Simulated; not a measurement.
Values are calculated unless marked as measured or tabulated.
Exchange energies: the exact (Fock) value of the Kohn-Sham orbitals and density-functional approximations, in hartree. Species: Ba+ [Xe] 6s1; Lu+ [Xe] 4f14 6s2; Mg+ [Ne] 3s1. Level of theory: non-relativistic Kohn-Sham, r2SCAN, spin-polarised, spherical densities, point nucleus; meta-GGA in the generalised Kohn-Sham scheme (a radial shooting solver on a logarithmic mesh with Libxc functionals). Every spin shell is full or empty, so the densities are truly spherical. Functionals are evaluated on that one density, not self-consistently.

| functional | Ba+ | Lu+ | Mg+ |
|---|---|---|---|
| exact | -188.988 | -282.343 | -15.8413 |
| LDA | -180.17 | -271.54 | -14.478 |
| B88 | -189.00 | -283.16 | -15.856 |
| PBEsol | -184.83 | -277.60 | -15.261 |
| revPBE | -188.40 | -282.24 | -15.848 |
| PW86 | -188.51 | -282.04 | -15.953 |
| AM05 | -180.73 | -272.17 | -14.673 |
| SOGGA | -184.81 | -277.57 | -15.252 |
| APBE | -189.50 | -283.74 | -15.958 |
| TPSS | -188.34 | -281.82 | -15.904 |
| SCAN | -189.23 | -283.03 | -15.897 |
| r2SCAN | -188.72 | -282.35 | -15.866 |
| Tao-Mo | -187.41 | -280.58 | -15.861 |
| TASK | -184.80 | -277.22 | -15.408 |

Time and hardware: 3 timed runs behind this needed 0.14 to 0.32 s of wall time each, on one thread (processor not recorded).
